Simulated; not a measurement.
Start from `[OH][Sn]([OH])([OH])[Br]` and change one atom or group to get `[OH][SnH]([OH])[Br]`.

PBE0-D4/def2-TZVP geometries, multiplicity 1. Each molecule was computed in one conformer, which needn't be the lowest.

Elements past krypton have def2 core potentials. Scalar relativity is left out up to krypton.

```
                                        property  `[OH][Sn]([OH])([OH])[Br]`
               HOMO energy (PBE/def2-TZVPP) / eV                       -7.42
size of the dipole moment (B3LYP/def2-TZVPP) / D                        1.27
             LUMO energy (B3LYP/def2-TZVPP) / eV                       -2.46
             HOMO–LUMO gap (PBE/def2-TZVPP) / eV                        4.38
  size of the dipole moment (PBE/def2-TZVPP) / D                        1.23
             HOMO energy (B3LYP/def2-TZVPP) / eV                       -8.60
```

**Question.** Give the same properties after the change, and the shifts. (Best estimate.)

**Answer.** The calculation gave: 
| property | `[OH][SnH]([OH])[Br]` | shift |
| --- | --- | --- |
| HOMO energy (PBE/def2-TZVPP) / eV | -7.27 | 0.15 |
| size of the dipole moment (B3LYP/def2-TZVPP) / D | 0.74 | -0.53 |
| LUMO energy (B3LYP/def2-TZVPP) / eV | -1.85 | 0.61 |
| HOMO–LUMO gap (PBE/def2-TZVPP) / eV | 4.83 | 0.45 |
| size of the dipole moment (PBE/def2-TZVPP) / D | 0.69 | -0.54 |
| HOMO energy (B3LYP/def2-TZVPP) / eV | -8.40 | 0.20 |

With PBE0 the HOMO rises by 0.20 eV and the LUMO rises by 0.61 eV, so the gap widens by about 0.41 eV. PBE moves the HOMO by 0.15 eV and ωB97M-V by 0.23 eV. The zero-point energy changes by -16.7 kJ/mol with -3 modes. Dipoles are sizes alone; their direction can turn.

B3LYP here is the variant with VWN-RPA as its local correlation; programs differ in this.

Spin–orbit coupling is left out; it splits and shifts lone-pair levels of the heavy atoms by tenths of an eV.

Wall-clock times of runs on species here (7 to 8 atoms): PBE0-D4/def2-TZVPP single point (2 runs), 3.7 to 9.6 s each on 2 to 4 threads; B97M-V/def2-TZVPP single point (2 runs), 8.5 to 20 s each on 2 to 4 threads; PBE0-D4/def2-TZVP relaxation (2 runs), 32 s to 2.4 min each on 2 to 4 threads, plus one NVIDIA H100 GPU for one of the runs; PBE0-D4/def2-TZVP vibrational analysis (2 runs), 82 s to 6.4 min each on 2 to 4 threads, plus one NVIDIA H100 GPU for one of the runs. They ran on AMD EPYC or AMD EPYC 7R13. The hosts and some GPUs were shared, and the program was a development build.
